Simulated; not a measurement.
Species: C3H2ClF, charge 0, singlet. C3H2ClF (1-chloro-1-fluoropropa-1,2-diene, SMILES C=C=C(F)Cl).
B3LYP-D3(BJ)/def2-TZVP minimum from the program:
```xyz
7

C     -2.4583    -0.2655     0.0216
C     -1.1597    -0.2967    -0.0065
C      0.1362    -0.3084    -0.0326
F      0.8567    -1.4336    -0.1559
Cl     1.1313     1.0961     0.0847
H     -3.0433    -0.1638    -0.8872
H     -3.0078    -0.3429     0.9547
```
Charge 0, spin multiplicity 1.

Atomisation energy term by term, kcal/mol (programs: the program). Radicals and triplets start from unrestricted determinants; spin-orbit coupling is neglected. Correlated methods leave the cores frozen. Rows without X2C or -DK are non-relativistic. CBS(X,Y): correlation extrapolated as X^-3, Hartree-Fock from the larger set. A bracket is a step between two methods taken in the basis named. 'core' is core correlation in cc-pwCVTZ (1s frozen past Ne), 'X2C' scalar relativity in cc-pVTZ-DK, both at CCSD(T). Where a partner has so few electrons that a lower coupled-cluster level is exact, that level stands in. The restricted determinant of C3H2ClF (C=C=C(F)Cl, singlet) is unstable towards broken spin symmetry in at least one set run.

```json
[
 {"term": "Hartree-Fock", "basis": "cc-pV(Q+d)Z", "kcal/mol": "471.71"},
 {"term": "CCSD correlation", "basis": "CBS(cc-pV(T+d)Z,cc-pV(Q+d)Z)", "kcal/mol": "190.30"},
 {"term": "(T)", "basis": "CBS(cc-pV(T+d)Z,cc-pV(Q+d)Z)", "kcal/mol": "18.80"},
 {"term": "CCSDT(Q) - CCSD(T)", "basis": "cc-pV(D+d)Z", "kcal/mol": "0.96"},
 {"term": "core correlation", "basis": "cc-pwCVTZ", "kcal/mol": "3.75"},
 {"term": "scalar relativity", "basis": "X2C, cc-pVTZ-DK", "kcal/mol": "-0.84"},
 {"term": "minus zero-point energy", "basis": "B3LYP-D3(BJ)/def2-TZVP, harmonic", "kcal/mol": "-24.72"},
 {"term": "sum: D0", "basis": "", "kcal/mol": "660.0"}
]
```
